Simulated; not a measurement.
Candidate structures and what became of them. SnFCl2. Multiplicity 2 throughout.

Calculation: B3LYP (VWN5)-D3(BJ)/def2-TZVP with def2 ECPs, unrestricted.

|  | start | first stationary point | final structure | point group | ΔE (kcal/mol) |
|---|---|---|---|---|---|
| A | trigonal planar | first-order saddle (C2v; planar with angles of 104°, 104° and 153°; against the end: Cl–Sn 2.44 against 2.36 Å; sorted bond angles differing by up to 42°, perhaps another electronic state) | same bonds, pyramidal, angles summing to 321° | Cs | 0.0 |
| B | T-shaped, trans Cl/Cl | first-order saddle (C2v; planar with angles of 103°, 103° and 153°; against the end: Cl–Sn 2.44 against 2.36 Å; sorted bond angles differing by up to 43°, perhaps another electronic state) | same bonds, pyramidal, angles summing to 321° | Cs | 0.0 |
| C | T-shaped, trans Cl/F | first-order saddle (C2v; planar with angles of 104°, 104° and 153°; against the end: Cl–Sn 2.44 against 2.36 Å; sorted bond angles differing by up to 43°, perhaps another electronic state) | same bonds, pyramidal, angles summing to 321° | Cs | 0.0 |
| D | pyramidal, angles summing to 284° | minimum | same bonds, pyramidal, angles summing to 321° | Cs | 0.0 |

A symmetric start tends to keep its symmetry and may stop on a saddle point; such points were followed down their imaginary modes. ΔE is the electronic energy of the final structure above the lowest one found. Bonds are judged by distance (1.2 times the sum of covalent radii, 1.32 for bridging hydrogen, 1.5 where pieces are held stiffly; atoms across a flat four-ring of two O, N, S or halogen bridges, and doubly bridged s-block atoms, are not joined). A few starts can't show that the lowest structure is among them.
Spin–orbit coupling is left out, which matters for heavy atoms.
